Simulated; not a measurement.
## Worked example: C3H9MgN + C2H2O → C3H8MgO + C2H3N

Species: C3H9MgN `C[CH](C)[Mg][NH2]`, singlet; C2H2O `C#CO`, singlet; C3H8MgO `C[CH](C)[Mg][OH]`, singlet; C2H3N `C#CN`, singlet. The partners trade NH2 for OH: Mg–NH2 and C–OH bonds give way to Mg–OH and C–NH2.

Shapes, held fixed at every level: PBE0-D4/def2-TZVP. Programs: an electronic-structure code. Electronic energies: no zero-point or thermal term.

At CCSD(T)/def2-TZVPP; 1 Eh = 2625.50 kJ/mol:

```
species  energy (Eh)
C3H9MgN  -374.007839
  C2H2O  -152.307904
C3H8MgO  -393.893461
  C2H3N  -132.461156
```

Work out ΔE of the reaction at this level.


1. Products less reactants: (-393.893461) + (-132.461156) − [(-374.007839) + (-152.307904)] = -0.038874 Eh = -102.1 kJ/mol.

Other levels give -109.7 (BHLYP-D4/def2-TZVPP) to -100.5 kJ/mol (PBE-D4/def2-TZVPP). No measured value is set beside it here. Correlated rows may include outer-core shells of Mg, which these sets cover unevenly.

Cost: 31 timed runs behind this (inputs of 5 to 14 atoms) needed 0.25 s to 4 min of wall time each (median 1.5 s), on 2 to 4 threads of AMD EPYC 9R45 or Arm Neoverse V2 (where recorded). Some hosts were shared with other jobs. The program was a development build.
